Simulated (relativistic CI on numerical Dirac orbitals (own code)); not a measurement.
# Level scheme of Db XXI

Computed by Dirac-Coulomb-Breit CI, KLI orbitals optimised for each configuration, a model potential for QED, unscaled Slater integrals (own radial code, finite nucleus).

Configurations in the expansion (outside the closed core [Xe] 4f14 5d10): 5f⁵6s², 5f⁷, 5f⁶6s, 5f⁴6s²6p, 5f⁵6s6p, 5f⁴6s²5g, 5f⁴6s²7s, 5f⁴6s²8s. Double excitations out of closed p, d and f shells are left out; levels of such configurations are missing from the list, as are those of other unlisted configurations, and high levels can miss mixing partners.

The lowest level is 5f⁵6s² ⁴G°5/2, with 36 % of that term; Hund's rules for 5f⁵6s² give ⁶H° with J = 5/2, of which the calculation keeps J, while another term leads.

```csv
No.,Configuration,Term,J,E (eV),%,Landé g,jj configuration (%)
1,5f⁵6s²,⁴G°,5/2,0.0000,36,0.616,5f5/2^5 (82)
2,5f⁵6s²,⁶H°,7/2,2.7138,58,0.922,5f5/2^4 5f7/2 (86)
3,5f⁵6s²,⁶H°,5/2,3.4516,29,0.962,5f5/2^4 5f7/2 (76)
4,5f⁵6s²,⁶F°,3/2,3.6892,45,0.877,5f5/2^4 5f7/2 (89)
5,5f⁵6s²,⁶F°,1/2,4.1561,60,-0.326,5f5/2^4 5f7/2 (75)
6,5f⁵6s²,⁶H°,9/2,4.4176,60,1.045,5f5/2^4 5f7/2 (55)
7,5f⁵6s²,²L°,15/2,5.3182,23,1.012,5f5/2^4 5f7/2 (92)
8,5f⁵6s²,⁶H°,11/2,5.3237,39,1.073,5f5/2^4 5f7/2 (63)
9,5f⁵6s²,⁶F°,7/2,5.3978,41,1.208,5f5/2^4 5f7/2 (49)
10,5f⁵6s²,⁴I°,13/2,5.8381,26,1.068,5f5/2^4 5f7/2 (69)
11,5f⁵6s²,⁶F°,9/2,6.5080,32,1.219,5f5/2^4 5f7/2 (54)
12,5f⁵6s²,⁶F°,5/2,7.0843,43,1.265,5f5/2^3 5f7/2^2 (60)
13,5f⁵6s²,⁴G°,11/2,7.4938,25,1.193,5f5/2^4 5f7/2 (46)
14,5f⁵6s²,⁶H°,5/2,7.7528,18,1.043,5f5/2^3 5f7/2^2 (65)
15,5f⁵6s²,⁴I°,9/2,7.7732,37,0.970,5f5/2^3 5f7/2^2 (72)
16,5f⁵6s²,⁴F°,3/2,7.9512,54,0.707,5f5/2^3 5f7/2^2 (85)
17,5f⁵6s²,⁴M°,15/2,8.0275,32,1.094,5f5/2^3 5f7/2^2 (87)
18,5f⁵6s²,⁴K°,11/2,8.2070,35,1.060,5f5/2^3 5f7/2^2 (63)
19,5f⁵6s²,⁴L°,13/2,8.3438,39,1.031,5f5/2^3 5f7/2^2 (65)
20,5f⁵6s²,⁶P°,3/2,8.5014,36,1.786,5f5/2^4 5f7/2 (55)
21,5f⁵6s²,²P°,1/2,8.7171,62,0.349,5f5/2^3 5f7/2^2 (73)
22,5f⁵6s²,⁴H°,7/2,8.9729,29,0.995,5f5/2^3 5f7/2^2 (74)
23,5f⁵6s²,⁴M°,17/2,9.0692,58,1.014,5f5/2^3 5f7/2^2 (97)
24,5f⁵6s²,²G°,7/2,9.4318,33,0.951,5f5/2^3 5f7/2^2 (57)
25,5f⁵6s²,⁴G°,9/2,9.8975,30,1.040,5f5/2^3 5f7/2^2 (75)
26,5f⁵6s²,⁴I°,9/2,9.9576,27,1.008,5f5/2^3 5f7/2^2 (55)
27,5f⁵6s²,⁴L°,15/2,10.1073,51,1.003,5f5/2^3 5f7/2^2 (89)
28,5f⁵6s²,²F°,5/2,10.2840,23,0.959,5f5/2^3 5f7/2^2 (47)
29,5f⁵6s²,⁴M°,19/2,10.3141,45,1.047,5f5/2^3 5f7/2^2 (85)
30,5f⁵6s²,⁴H°,11/2,10.3254,26,1.095,5f5/2^3 5f7/2^2 (73)
31,5f⁵6s²,⁴K°,13/2,10.6004,53,0.973,5f5/2^3 5f7/2^2 (85)
32,5f⁵6s²,²N°,21/2,10.6509,44,1.056,5f5/2^3 5f7/2^2 (92)
33,5f⁵6s²,⁴P°,3/2,10.7233,27,1.288,5f5/2^3 5f7/2^2 (56)
34,5f⁵6s²,⁴F°,5/2,10.7254,49,1.012,5f5/2^3 5f7/2^2 (66)
35,5f⁵6s²,²M°,17/2,10.8033,44,1.012,5f5/2^3 5f7/2^2 (93)
36,5f⁵6s²,⁴I°,13/2,10.8833,31,1.074,5f5/2^3 5f7/2^2 (88)
37,5f⁵6s²,⁴D°,7/2,11.0037,32,1.385,5f5/2^3 5f7/2^2 (64)
38,5f⁵6s²,⁴F°,9/2,11.1814,15,0.990,5f5/2^3 5f7/2^2 (49)
39,5f⁵6s²,²I°,11/2,11.3483,25,1.038,5f5/2^3 5f7/2^2 (43)
40,5f⁴(5I)6p,⁶K°,9/2,11.3829,26,0.853,5f5/2^4 6p1/2 (54)
41,5f⁵6s²,⁴G°,5/2,11.4421,31,1.164,5f5/2^3 5f7/2^2 (75)
42,5f⁵6s²,²K°,15/2,11.5074,28,1.105,5f5/2^3 5f7/2^2 (48)
43,5f⁵6s²,⁴G°,7/2,11.8799,39,0.986,5f5/2^3 5f7/2^2 (64)
44,5f⁵6s²,⁴I°,11/2,11.9564,42,1.008,5f5/2^2 5f7/2^3 (61)
45,5f⁵6s²,²P°,3/2,12.1957,22,1.347,5f5/2^3 5f7/2^2 (82)
```

Energies count from the lowest computed level; ° marks odd parity. Percentages are summed over parent terms; the parents shown are those of the largest component, closed shells are left out there. Filled j subshells are mostly left out of the jj labels.

The mean weight of the leading LS term, summed over parents, in these 45 levels is 37 %, and that of the leading jj configuration (from the same eigenvectors) 70 %, so jj coupling describes them better and the LS labels are nominal.

At this charge transitions that keep the count of f electrons are usually good to a few per cent. Terms inside the open d or f shell come out 10 to 20 % too wide with unscaled integrals. Levels that differ in their count of f electrons can be misplaced by several ten thousand cm⁻¹, since the correlation energy of f electrons is missing or only estimated; rates across such gaps can be off by orders of magnitude.

LS names give the leading component of a level, which can be under half, so a name can repeat, a term be missing and a line seem to break the LS rules.

Cost: the calculation behind this took 15 s (wall time) on one thread of Intel Xeon Platinum 8375C (Ice Lake). The host was shared, so the time is rough.
